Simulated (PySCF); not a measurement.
CH₁₂N₂Si₃, SMILES C([SiH3])([SiH3])([SiH2]N)N. Atoms are numbered in the order given.

```xyz
18

N      2.5916     0.1027    -0.3464
Si     1.2113     0.9503     0.2740
C     -0.3038    -0.1874     0.2703
N     -0.2522    -1.2076     1.3428
Si    -1.9114     0.7856     0.4976
Si    -0.3983    -1.1033    -1.3881
H      3.2488     0.5877    -0.9450
H      3.0530    -0.6307     0.1783
H      1.3735     1.3987     1.7011
H      1.0420     2.1478    -0.6052
H      0.5449    -1.8324     1.2259
H     -0.1533    -0.7736     2.2607
H     -2.0553     1.8130    -0.5802
H     -1.8765     1.4903     1.8201
H     -3.0919    -0.1280     0.4813
H      0.6259    -2.1920    -1.4076
H     -1.7453    -1.7244    -1.5813
H     -0.1410    -0.1538    -2.5132
```
Charge 0, spin multiplicity 1.

Geometry optimised at PBE0-D3(BJ)/def2-SVP. A frequency run showed that this geometry is not a minimum. This is a generated structure with no PubChem entry under its InChIKey; it may be hypothetical. One conformer was computed; it need not be the lowest.

All values below come from PBE/def2-TZVP (PySCF).

ESP charges are fitted to the potential on shells at 1.4 to 2.0 van der Waals radii. Atomic charges (e):

```json
[
 {"atom": "N1", "Löwdin": "?", "Mulliken": "-0.59", "ESP fit": "-0.99", "IAO": "-0.84", "meta-Löwdin": "-0.72"},
 {"atom": "Si2", "Löwdin": "0.13", "Mulliken": "0.22", "ESP fit": "0.40", "IAO": "0.83", "meta-Löwdin": "0.67"},
 {"atom": "C3", "Löwdin": "?", "Mulliken": "-0.02", "ESP fit": "0.22", "IAO": "-0.65", "meta-Löwdin": "-0.51"},
 {"atom": "N4", "Löwdin": "?", "Mulliken": "-0.48", "ESP fit": "-0.88", "IAO": "-0.57", "meta-Löwdin": "-0.49"},
 {"atom": "Si5", "Löwdin": "?", "Mulliken": "0.09", "ESP fit": "0.04", "IAO": "0.55", "meta-Löwdin": "0.41"},
 {"atom": "Si6", "Löwdin": "?", "Mulliken": "0.10", "ESP fit": "0.09", "IAO": "0.55", "meta-Löwdin": "0.42"},
 {"atom": "H7", "Löwdin": "0.16", "Mulliken": "0.24", "ESP fit": "0.40", "IAO": "0.28", "meta-Löwdin": "0.24"},
 {"atom": "H8", "Löwdin": "0.15", "Mulliken": "0.22", "ESP fit": "0.38", "IAO": "0.27", "meta-Löwdin": "0.23"},
 {"atom": "H9", "Löwdin": "-0.03", "Mulliken": "-0.04", "ESP fit": "-0.12", "IAO": "-0.15", "meta-Löwdin": "-0.12"},
 {"atom": "H10", "Löwdin": "-0.02", "Mulliken": "-0.03", "ESP fit": "-0.07", "IAO": "-0.12", "meta-Löwdin": "-0.10"},
 {"atom": "H11", "Löwdin": "0.15", "Mulliken": "0.21", "ESP fit": "0.37", "IAO": "0.25", "meta-Löwdin": "0.22"},
 {"atom": "H12", "Löwdin": "0.15", "Mulliken": "0.22", "ESP fit": "0.35", "IAO": "0.25", "meta-Löwdin": "0.22"},
 {"atom": "H13", "Löwdin": "-0.02", "Mulliken": "-0.02", "ESP fit": "-0.04", "IAO": "-0.11", "meta-Löwdin": "-0.08"},
 {"atom": "H14", "Löwdin": "-0.03", "Mulliken": "-0.03", "ESP fit": "-0.04", "IAO": "-0.11", "meta-Löwdin": "-0.08"},
 {"atom": "H15", "Löwdin": "-0.02", "Mulliken": "-0.01", "ESP fit": "0.00", "IAO": "-0.09", "meta-Löwdin": "-0.07"},
 {"atom": "H16", "Löwdin": "-0.03", "Mulliken": "-0.03", "ESP fit": "-0.03", "IAO": "-0.11", "meta-Löwdin": "-0.08"},
 {"atom": "H17", "Löwdin": "-0.02", "Mulliken": "-0.02", "ESP fit": "-0.04", "IAO": "-0.11", "meta-Löwdin": "-0.08"},
 {"atom": "H18", "Löwdin": "-0.02", "Mulliken": "-0.02", "ESP fit": "-0.03", "IAO": "-0.11", "meta-Löwdin": "-0.08"}
]
```

Question: What belongs in the gaps? (An estimate is asked for; the answer gives what the named calculation found.)

Answer: 
- N1, Löwdin: -0.25
- C3, Löwdin: -0.62
- N4, Löwdin: -0.12
- Si5, Löwdin: 0.22
- Si6, Löwdin: 0.22

Computed Mayer and Wiberg (Löwdin basis) orders of the bonds:
```json
[
 {"bond": "N1–Si2", "Mayer": "1.17", "Wiberg": "1.52"},
 {"bond": "Si2–C3", "Mayer": "0.94", "Wiberg": "1.05"},
 {"bond": "C3–N4", "Mayer": "0.85", "Wiberg": "1.35"},
 {"bond": "C3–Si5", "Mayer": "0.95", "Wiberg": "1.10"},
 {"bond": "C3–Si6", "Mayer": "0.94", "Wiberg": "1.08"},
 {"bond": "N1–H7", "Mayer": "0.92", "Wiberg": "0.95"},
 {"bond": "N1–H8", "Mayer": "0.92", "Wiberg": "0.96"},
 {"bond": "Si2–H9", "Mayer": "0.92", "Wiberg": "0.90"},
 {"bond": "Si2–H10", "Mayer": "0.93", "Wiberg": "0.90"},
 {"bond": "N4–H11", "Mayer": "0.92", "Wiberg": "0.94"},
 {"bond": "N4–H12", "Mayer": "0.92", "Wiberg": "0.94"},
 {"bond": "Si5–H13", "Mayer": "0.94", "Wiberg": "0.94"},
 {"bond": "Si5–H14", "Mayer": "0.93", "Wiberg": "0.93"},
 {"bond": "Si5–H15", "Mayer": "0.95", "Wiberg": "0.94"},
 {"bond": "Si6–H16", "Mayer": "0.93", "Wiberg": "0.93"},
 {"bond": "Si6–H17", "Mayer": "0.94", "Wiberg": "0.93"},
 {"bond": "Si6–H18", "Mayer": "0.94", "Wiberg": "0.93"}
]
```
